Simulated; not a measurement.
Polarisability of neutral polonium, [Hg] 6p4, at imaginary frequency. Method: scalar-relativistic Kohn-Sham, PBE, spin-polarised, spherical densities, finite nucleus; open shells are filled with parallel spins first (spin-orbit coupling, left out, can overturn this in heavy ions); Fermi nuclear charge, rms radius 5.5628 fm; computed with a radial shooting solver on a logarithmic mesh with Libxc functionals. Response by self-consistent Sternheimer equations with the Hartree and adiabatic LDA kernel, the relativistic mass of each level held fixed and spin-orbit coupling left out.

w (hartree),alpha1(iw) (bohr^3)
0.00266,49.41
0.0143,49.28
0.0360,48.57
0.0697,46.46
0.118,42.09
0.186,35.35
0.280,27.28
0.413,19.40
0.605,12.85
0.892,8.025
1.35,4.770
2.12,2.649
3.59,1.276
6.94,0.4678
17.5,0.1086

Static values: alpha1 = 49.41 bohr^3 (7.322 angstrom^3; uncoupled 77.22). Recommended static value: 44 bohr^3 (Schwerdtfeger and Nagle, 2023 table).

The run behind this took 4.2 s on one thread (processor not recorded).
